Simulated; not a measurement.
Geometry optimisation, DFT PBE, scalar-relativistic, plane waves, PAW.

The input (input.yaml):

```yaml
accuracy: low
crystal:
  lattice:
    - [7.6, 0.0, 0.0]
    - [-3.8, 6.581793, 0.0]
    - [0.0, 0.0, 15.9]
  atoms:
    - { symbol: Zr, position: [0.0, 0.0, 0.1540881] }
    - { symbol: Se, position: [0.3333333, 0.1666667, 0.245283] }
    - { symbol: Se, position: [0.1666667, 0.3333333, 0.0628931] }
    - { symbol: Zr, position: [0.0, 0.5, 0.1540881] }
    - { symbol: Se, position: [0.3333333, 0.6666667, 0.245283] }
    - { symbol: Se, position: [0.1666667, 0.8333333, 0.0628931] }
    - { symbol: Zr, position: [0.5, 0.0, 0.1540881] }
    - { symbol: Se, position: [0.8333333, 0.1666667, 0.245283] }
    - { symbol: Se, position: [0.6666667, 0.3333333, 0.0628931] }
    - { symbol: Zr, position: [0.5, 0.5, 0.1540881] }
    - { symbol: Se, position: [0.8333333, 0.6666667, 0.245283] }
    - { symbol: Se, position: [0.6666667, 0.8333333, 0.0628931] }
    - { symbol: C, position: [0.5121681, 0.0131683, 0.3314465], spin: 1.0 }
    - { symbol: F, position: [0.36868, 0.064645, 0.3439937] }
    - { symbol: F, position: [0.4606951, -0.1817916, 0.3439937] }
    - { symbol: F, position: [0.7071294, 0.1566515, 0.3439937] }
magnetization:
  spin_polarized: true
basis:
  ecutwfc: 420.0
kpoints:
  mp_grid: { grid: [2, 2, 1] }
hamiltonian:
  xc: pbe
  pseudopotentials: { kind: paw, paw: { folder: soft_1 } }
scf:
  occupations: { method: fermi_dirac, width: 0.05 }
  lower_state_search: "off"
relax:
  f_tol: 0.08
  max_steps: 25
  adjacent_minimum: "off"
```

Launched with:

```bash
$ dft run input.yaml --threads 4 --pin off --max-ram 10240MiB --backend cpu --events-out ev --progress --plain --runs-dir out
```

Question: Where does it end, and by what steps?

Answer: It converged. Limits of this set-up: coarse k mesh, slab without dipole correction, low accuracy level. After 9 steps the energy has fallen by 10.803 eV; F14 moved furthest, 1.17 Å. The start is strongly strained (largest force component 9 eV/Å), so its close contacts needn't be bonds. Parted: Se2–F14 (1.83 → 3.03 Å), Se5–F15 (1.90 → 3.04 Å), Se8–F16 (1.82 → 3.04 Å).

```
step  energy less start (eV)  largest force component (eV/Å)  accepted
   0                  0.0000                           9.076       yes
   1                 -5.9964                           5.055       yes
   2                 -8.6576                           4.318       yes
   3                 -9.6460                           2.087       yes
   4                -10.2565                           0.563       yes
   5                -10.4676                           0.669       yes
   6                -10.5929                           0.547       yes
   7                -10.7112                           0.364       yes
   8                -10.7890                           0.142       yes
   9                -10.8031                           0.041       yes
```

```xyz
16
Lattice="7.6000 0.0000 0.0000 -3.8000 6.5818 0.0000 0.0000 0.0000 15.9000" Properties=species:S:1:pos:R:3
Zr 0.009 0.003 2.142
Se 1.664 1.260 3.857
Se 0.010 2.215 0.544
Zr -1.904 3.321 2.142
Se 0.012 4.125 3.857
Se -1.718 5.606 0.793
Zr 3.810 0.021 2.888
Se 5.956 1.260 3.857
Se 3.812 2.016 0.792
Zr 1.927 3.320 2.141
Se 3.811 4.409 3.768
Se 1.738 5.604 0.792
C 3.811 0.024 5.464
F 2.717 -0.598 6.012
F 4.896 -0.614 6.014
F 3.820 1.282 6.014
```

Run time: 2.1 min on 4 threads of AMD EPYC 7B13 (Zen 3), with other jobs on the host, peak memory 2.3 GiB.
